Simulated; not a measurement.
# Nudged elastic band run: ClFH6OSi2

Input file:

```yaml
crystal:
  periodic: [false, false, false]
  atoms:
    - { symbol: Si, position_ang: [-0.097131, -0.395845, -0.803062] }
    - { symbol: F, position_ang: [-0.586297, -0.226502, 0.723188] }
    - { symbol: O, position_ang: [1.515474, -0.536324, -0.83199] }
    - { symbol: Si, position_ang: [2.92169, -1.430826, -0.801886] }
    - { symbol: H, position_ang: [2.916513, -2.394622, -1.932451] }
    - { symbol: H, position_ang: [4.059095, -0.489609, -0.941481] }
    - { symbol: H, position_ang: [3.02101, -2.164492, 0.485947] }
    - { symbol: H, position_ang: [-0.542643, 0.774464, -1.566559] }
    - { symbol: Cl, position_ang: [-0.966096, -2.104032, -1.522649] }
    - { symbol: H, position_ang: [-2.477186, 0.718094, 3.063492] }
    - { symbol: H, position_ang: [-2.008427, 0.476694, 2.51145] }
basis:
  gaussian: { orbitals: def2-SVP }
hamiltonian:
  xc: cam_b3lyp
neb:
  order_check: false
  images: 7
  f_tol: 0.03
  max_iterations: 60
  final_atoms:
    - { symbol: Si, position_ang: [-0.6724601, -0.43839637, -0.57561414] }
    - { symbol: F, position_ang: [-0.15134903, 0.7091197, 1.9986707] }
    - { symbol: O, position_ang: [0.85029395, -0.65281926, 0.0781688] }
    - { symbol: Si, position_ang: [2.30479535, -1.3818721, -0.35056305] }
    - { symbol: H, position_ang: [2.10466131, -2.84080717, -0.54102433] }
    - { symbol: H, position_ang: [2.83393449, -0.76638265, -1.59407284] }
    - { symbol: H, position_ang: [3.23197894, -1.13385942, 0.78087867] }
    - { symbol: H, position_ang: [-0.91768964, 0.99371969, -0.82124992] }
    - { symbol: Cl, position_ang: [-0.65729848, -1.40083839, -2.41023973] }
    - { symbol: H, position_ang: [-1.68259771, -1.08780245, 0.27823412] }
    - { symbol: H, position_ang: [0.51173292, 0.22693839, 1.54081073] }
  initial_path:
    images:
      - { positions_ang: [[-0.097131, -0.395845, -0.803062], [-0.586297, -0.226502, 0.723188], [1.515474, -0.536324, -0.83199], [2.92169, -1.430826, -0.801886], [2.916513, -2.394622, -1.932451], [4.059095, -0.489609, -0.941481], [3.02101, -2.164492, 0.485947], [-0.542643, 0.774464, -1.566559], [-0.966096, -2.104032, -1.522649], [-2.477186, 0.718094, 3.063492], [-2.008427, 0.476694, 2.51145]] }
      - { positions_ang: [[-0.08444571, -0.30553174, -0.62870652], [-0.47844486, -0.1324356, 0.99802358], [1.52760964, -0.39948115, -0.76954694], [2.83240686, -1.40581936, -0.78312158], [2.6452252, -2.40062199, -1.79120474], [3.97647413, -0.61360635, -1.09055451], [3.01688746, -2.06231441, 0.5141719], [-0.60019884, 0.84584687, -1.36000858], [-0.9513841, -2.05087293, -1.31453684], [-2.28251519, 0.44344313, 2.39583747], [-1.84561259, 0.30839353, 2.21364576]] }
      - { positions_ang: [[-0.07176042, -0.21521848, -0.45435104], [-0.37059272, -0.03836919, 1.27285916], [1.53974527, -0.2626383, -0.70710389], [2.74312371, -1.38081273, -0.76435716], [2.3739374, -2.40662199, -1.64995849], [3.89385327, -0.73760371, -1.23962803], [3.01276492, -1.96013681, 0.5423968], [-0.65775467, 0.91722973, -1.15345815], [-0.93667219, -1.99771386, -1.10642468], [-2.08784438, 0.16879226, 1.72818295], [-1.68279818, 0.14009307, 1.91584153]] }
      - { positions_ang: [[-0.05907513, -0.12490522, -0.27999555], [-0.26274059, 0.05569721, 1.54769474], [1.55188091, -0.12579545, -0.64466083], [2.65384057, -1.35580609, -0.74559274], [2.1026496, -2.41262198, -1.50871223], [3.8112324, -0.86160106, -1.38870154], [3.00864238, -1.85795922, 0.5706217], [-0.71531051, 0.9886126, -0.94690773], [-0.92196029, -1.94455478, -0.89831252], [-1.89317356, -0.10585861, 1.06052842], [-1.51998377, -0.0282074, 1.61803729]] }
      - { positions_ang: [[-0.04638984, -0.03459196, -0.10564007], [-0.15488845, 0.14976362, 1.82253032], [1.56401654, 0.0110474, -0.58221778], [2.56455742, -1.33079946, -0.72682832], [1.83136179, -2.41862197, -1.36746598], [3.72861153, -0.98559842, -1.53777506], [3.00451984, -1.75578163, 0.5988466], [-0.77286635, 1.05999546, -0.7403573], [-0.90724838, -1.89139571, -0.69020036], [-1.69850275, -0.38050948, 0.3928739], [-1.35716935, -0.19650786, 1.32023305]] }
      - { positions_ang: [[-0.20290741, -0.13554306, -0.22313359], [-0.15400359, 0.28960264, 1.86656542], [1.3855859, -0.15491926, -0.41712113], [2.49961691, -1.34356762, -0.632762], [1.89968667, -2.52416827, -1.16085557], [3.50494227, -0.93079447, -1.55184951], [3.06138462, -1.60030107, 0.64435462], [-0.80907217, 1.04342652, -0.76058046], [-0.84476091, -1.76875638, -1.1202102], [-1.69452649, -0.55733272, 0.36421395], [-0.88994379, -0.0906463, 1.37537747]] }
      - { positions_ang: [[-0.35942497, -0.23649416, -0.34062711], [-0.15311874, 0.42944166, 1.91060051], [1.20715525, -0.32088593, -0.25202449], [2.43467639, -1.35633578, -0.53869569], [1.96801155, -2.62971457, -0.95424516], [3.28127301, -0.87599053, -1.56592395], [3.11824939, -1.44482052, 0.68986263], [-0.845278, 1.02685758, -0.78080361], [-0.78227343, -1.64611705, -1.55022004], [-1.69055023, -0.73415596, 0.33555401], [-0.42271822, 0.01521526, 1.43052189]] }
      - { positions_ang: [[-0.51594253, -0.33744526, -0.45812063], [-0.15223389, 0.56928068, 1.9546356], [1.0287246, -0.48685259, -0.08692784], [2.36973587, -1.36910394, -0.44462937], [2.03633643, -2.73526087, -0.74763474], [3.05760375, -0.82118659, -1.5799984], [3.17511417, -1.28933997, 0.73537065], [-0.88148382, 1.01028863, -0.80102677], [-0.71978595, -1.52347772, -1.98022988], [-1.68657397, -0.91097921, 0.30689406], [0.04450735, 0.12107683, 1.48566631]] }
      - { positions_ang: [[-0.6724601, -0.43839637, -0.57561414], [-0.15134903, 0.7091197, 1.9986707], [0.85029395, -0.65281926, 0.0781688], [2.30479535, -1.3818721, -0.35056305], [2.10466131, -2.84080717, -0.54102433], [2.83393449, -0.76638265, -1.59407284], [3.23197894, -1.13385942, 0.78087867], [-0.91768964, 0.99371969, -0.82124992], [-0.65729848, -1.40083839, -2.41023973], [-1.68259771, -1.08780245, 0.27823412], [0.51173292, 0.22693839, 1.54081073]] }
```

Launched with:

```bash
$ dft run input.yaml --threads 4 --pin off --max-ram 5120MiB --backend cpu --events-out ev --progress --plain --runs-dir out
```

Output, in part (warnings, iteration lines, the closing report on the highest movable image, with atoms numbered from 0):

```
NEB end point (image 0): max|allowed force component| = 2.867e-2 eV/Å (the criterion of neb.relax_end_points is 1.000e-2)
NEB end point (image 8): max|allowed force component| = 2.591e-2 eV/Å (the criterion of neb.relax_end_points is 1.000e-2)
NEB iter   1: max|band force component| = 3.508e1 eV/Å  barrier→ = 7.2624 eV  barrier← = 6.1763 eV  Δτ_max = 0.2000 Å  (237 SCF iters)
NEB iter   2: max|band force component| = 4.470e0 eV/Å  barrier→ = 2.8902 eV  barrier← = 1.8042 eV  Δτ_max = 0.2000 Å  (209 SCF iters)
NEB iter   3: max|band force component| = 2.478e0 eV/Å  barrier→ = 2.5859 eV  barrier← = 1.4998 eV  Δτ_max = 0.1984 Å  (201 SCF iters)
NEB iter   4: max|band force component| = 1.703e0 eV/Å  barrier→ = 2.3454 eV  barrier← = 1.2593 eV  Δτ_max = 0.1865 Å  (195 SCF iters)
NEB iter   5: max|band force component| = 1.711e0 eV/Å  barrier→ = 2.1298 eV  barrier← = 1.0437 eV  Δτ_max = 0.0999 Å  (195 SCF iters)
NEB iter   6: max|band force component| = 9.439e-1 eV/Å  barrier→ = 2.0064 eV  barrier← = 0.9204 eV  Δτ_max = 0.0501 Å  (182 SCF iters)
NEB iter   7: max|band force component| = 6.578e-1 eV/Å  barrier→ = 1.9285 eV  barrier← = 0.8424 eV  CI = image 5  Δτ_max = 0.1013 Å  (183 SCF iters)
NEB iter   8: max|band force component| = 1.426e0 eV/Å  barrier→ = 2.1771 eV  barrier← = 1.0911 eV  CI = image 5  Δτ_max = 0.0503 Å  (189 SCF iters)
NEB iter   9: max|band force component| = 1.477e0 eV/Å  barrier→ = 2.1889 eV  barrier← = 1.1029 eV  CI = image 5  Δτ_max = 0.1027 Å  (185 SCF iters)
NEB iter  10: max|band force component| = 3.667e0 eV/Å  barrier→ = 2.1697 eV  barrier← = 1.0836 eV  CI = image 5  Δτ_max = 0.0503 Å  (187 SCF iters)
NEB iter  11: max|band force component| = 1.845e0 eV/Å  barrier→ = 2.1726 eV  barrier← = 1.0866 eV  CI = image 5  Δτ_max = 0.1010 Å  (184 SCF iters)
NEB iter  12: max|band force component| = 1.921e0 eV/Å  barrier→ = 2.1994 eV  barrier← = 1.1133 eV  CI = image 5  Δτ_max = 0.2000 Å  (189 SCF iters)
NEB iter  13: max|band force component| = 1.530e0 eV/Å  barrier→ = 2.3278 eV  barrier← = 1.2418 eV  CI = image 5  Δτ_max = 0.2000 Å  (193 SCF iters)
NEB iter  14: max|band force component| = 8.716e-1 eV/Å  barrier→ = 2.6662 eV  barrier← = 1.5801 eV  CI = image 5  Δτ_max = 0.1976 Å  (189 SCF iters)
NEB iter  15: max|band force component| = 1.513e0 eV/Å  barrier→ = 2.7298 eV  barrier← = 1.6437 eV  CI = image 5  Δτ_max = 0.1000 Å  (194 SCF iters)
NEB iter  16: max|band force component| = 4.841e-1 eV/Å  barrier→ = 2.6435 eV  barrier← = 1.5575 eV  CI = image 5  Δτ_max = 0.2000 Å  (181 SCF iters)
NEB iter  17: max|band force component| = 5.853e-1 eV/Å  barrier→ = 2.6192 eV  barrier← = 1.5331 eV  CI = image 5  Δτ_max = 0.0976 Å  (176 SCF iters)
NEB iter  18: max|band force component| = 2.859e-1 eV/Å  barrier→ = 2.5889 eV  barrier← = 1.5029 eV  CI = image 5  Δτ_max = 0.1990 Å  (173 SCF iters)
NEB iter  19: max|band force component| = 3.580e-1 eV/Å  barrier→ = 2.5727 eV  barrier← = 1.4867 eV  CI = image 5  Δτ_max = 0.1002 Å  (181 SCF iters)
NEB iter  20: max|band force component| = 2.462e-1 eV/Å  barrier→ = 2.5558 eV  barrier← = 1.4697 eV  CI = image 5  Δτ_max = 0.1016 Å  (179 SCF iters)
NEB iter  21: max|band force component| = 1.479e-1 eV/Å  barrier→ = 2.5379 eV  barrier← = 1.4518 eV  CI = image 5  Δτ_max = 0.0508 Å  (186 SCF iters)
NEB iter  22: max|band force component| = 1.430e-1 eV/Å  barrier→ = 2.5299 eV  barrier← = 1.4439 eV  CI = image 5  Δτ_max = 0.0501 Å  (182 SCF iters)
NEB iter  23: max|band force component| = 1.626e-1 eV/Å  barrier→ = 2.5214 eV  barrier← = 1.4354 eV  CI = image 5  Δτ_max = 0.0501 Å  (181 SCF iters)
NEB iter  24: max|band force component| = 1.582e-1 eV/Å  barrier→ = 2.5146 eV  barrier← = 1.4285 eV  CI = image 5  Δτ_max = 0.0507 Å  (179 SCF iters)
NEB iter  25: max|band force component| = 1.396e-1 eV/Å  barrier→ = 2.5086 eV  barrier← = 1.4226 eV  CI = image 5  Δτ_max = 0.0501 Å  (180 SCF iters)
NEB iter  26: max|band force component| = 1.521e-1 eV/Å  barrier→ = 2.5040 eV  barrier← = 1.4179 eV  CI = image 5  Δτ_max = 0.1002 Å  (181 SCF iters)
NEB iter  27: max|band force component| = 1.762e-1 eV/Å  barrier→ = 2.4999 eV  barrier← = 1.4138 eV  CI = image 5  Δτ_max = 0.2000 Å  (181 SCF iters)
NEB iter  28: max|band force component| = 1.590e-1 eV/Å  barrier→ = 2.4993 eV  barrier← = 1.4133 eV  CI = image 5  Δτ_max = 0.2000 Å  (185 SCF iters)
NEB iter  29: max|band force component| = 1.708e-1 eV/Å  barrier→ = 2.4996 eV  barrier← = 1.4135 eV  CI = image 5  Δτ_max = 0.1002 Å  (185 SCF iters)
NEB iter  30: max|band force component| = 1.304e-1 eV/Å  barrier→ = 2.4976 eV  barrier← = 1.4116 eV  CI = image 5  Δτ_max = 0.1002 Å  (177 SCF iters)
NEB iter  31: max|band force component| = 9.399e-2 eV/Å  barrier→ = 2.4971 eV  barrier← = 1.4110 eV  CI = image 5  Δτ_max = 0.1000 Å  (176 SCF iters)
NEB iter  32: max|band force component| = 6.272e-2 eV/Å  barrier→ = 2.4962 eV  barrier← = 1.4102 eV  CI = image 5  Δτ_max = 0.0988 Å  (173 SCF iters)
NEB iter  33: max|band force component| = 9.631e-2 eV/Å  barrier→ = 2.4954 eV  barrier← = 1.4094 eV  CI = image 5  Δτ_max = 0.0500 Å  (174 SCF iters)
NEB iter  34: max|band force component| = 9.587e-2 eV/Å  barrier→ = 2.4946 eV  barrier← = 1.4085 eV  CI = image 5  Δτ_max = 0.0250 Å  (176 SCF iters)
NEB iter  35: max|band force component| = 7.057e-2 eV/Å  barrier→ = 2.4938 eV  barrier← = 1.4078 eV  CI = image 5  Δτ_max = 0.0250 Å  (176 SCF iters)
NEB iter  36: max|band force component| = 6.243e-2 eV/Å  barrier→ = 2.4931 eV  barrier← = 1.4071 eV  CI = image 5  Δτ_max = 0.0250 Å  (174 SCF iters)
NEB iter  37: max|band force component| = 6.241e-2 eV/Å  barrier→ = 2.4925 eV  barrier← = 1.4064 eV  CI = image 5  Δτ_max = 0.0249 Å  (173 SCF iters)
NEB iter  38: max|band force component| = 4.122e-2 eV/Å  barrier→ = 2.4919 eV  barrier← = 1.4059 eV  CI = image 5  Δτ_max = 0.0249 Å  (174 SCF iters)
NEB iter  39: max|band force component| = 5.097e-2 eV/Å  barrier→ = 2.4914 eV  barrier← = 1.4053 eV  CI = image 5  Δτ_max = 0.0124 Å  (172 SCF iters)
NEB iter  40: max|band force component| = 4.195e-2 eV/Å  barrier→ = 2.4910 eV  barrier← = 1.4050 eV  CI = image 5  Δτ_max = 0.0124 Å  (166 SCF iters)
NEB iter  41: max|band force component| = 3.713e-2 eV/Å  barrier→ = 2.4907 eV  barrier← = 1.4047 eV  CI = image 5  Δτ_max = 0.0124 Å  (166 SCF iters)
NEB iter  42: max|band force component| = 2.764e-2 eV/Å  barrier→ = 2.4904 eV  barrier← = 1.4044 eV  CI = image 5  Δτ_max = 0.0000 Å  (349 SCF iters)
Total energy: -33128.14080521 eV, -1217.4367195312 hartree
Atom 0 at    -0.369463    -0.159577    -0.230352 Å, force    -0.008767    -0.013028     0.001332 eV/Å
Atom 1 at    -0.238731     1.058655     1.210624 Å, force    -0.004028    -0.002112    -0.004015 eV/Å
Atom 2 at     1.231440    -0.438580    -0.221877 Å, force     0.011006     0.027006     0.008350 eV/Å
Atom 3 at     2.516633    -1.430610    -0.599579 Å, force    -0.004697    -0.013763    -0.004836 eV/Å
Atom 4 at     2.199366    -2.263519    -1.786812 Å, force     0.001071     0.003649    -0.002955 eV/Å
Atom 5 at     3.685299    -0.562558    -0.884203 Å, force     0.000584    -0.000459     0.004179 eV/Å
Atom 6 at     2.808165    -2.302360     0.567661 Å, force    -0.002388    -0.003953    -0.002596 eV/Å
Atom 7 at    -0.937830     0.911300    -1.056179 Å, force     0.000627     0.000179    -0.000749 eV/Å
Atom 8 at    -1.141610    -1.851985    -1.221885 Å, force     0.000797    -0.003094     0.000779 eV/Å
Atom 9 at    -1.162229    -0.790195     1.119630 Å, force     0.002890    -0.002664    -0.000224 eV/Å
Atom 10 at    -0.835038     0.056430     1.486970 Å, force     0.002905     0.008237     0.000735 eV/Å
Dipole moment:     0.065298    -0.021707     0.137647 e Å
```

It converged. Neighbouring images differ by up to 1.9 eV, so the band resolves the path poorly. A vibrational analysis at the climbing image gives one clearly imaginary mode, 1094i cm⁻¹, and a faint second one (27i cm⁻¹) that may be numerical noise or a soft torsion: probably a first-order saddle point. The orbitals stay closed-shell, which can raise the energy where a bond breaks towards radicals; this wasn't checked here.

Final band (atoms are numbered from 1 in the order of the input):

| image | path coordinate (Å) | energy (kJ/mol) | Si1–F2 (Å) | H10–H11 (Å) | Si1–H10 (Å) |
| --- | --- | --- | --- | --- | --- |
| 0 | 0.00 | 0.0 | 1.61 | 0.76 | 4.68 |
| 1 | 1.32 | 0.2 | 1.61 | 0.76 | 4.49 |
| 2 | 2.63 | 0.3 | 1.61 | 0.76 | 4.34 |
| 3 | 3.95 | 2.1 | 1.61 | 0.76 | 3.86 |
| 4 | 5.27 | 54.4 | 1.62 | 0.76 | 2.68 |
| 5 | 6.59 | 240.3 | 1.89 | 0.98 | 1.69 |
| 6 | 8.07 | 127.9 | 2.75 | 2.16 | 1.48 |
| 7 | 9.56 | 106.8 | 2.87 | 2.79 | 1.47 |
| 8 | 11.04 | 104.8 | 2.87 | 2.85 | 1.47 |

Run time: 7 min on 4 threads of Arm Neoverse V2, on a shared host, peak memory 0.34 GiB.
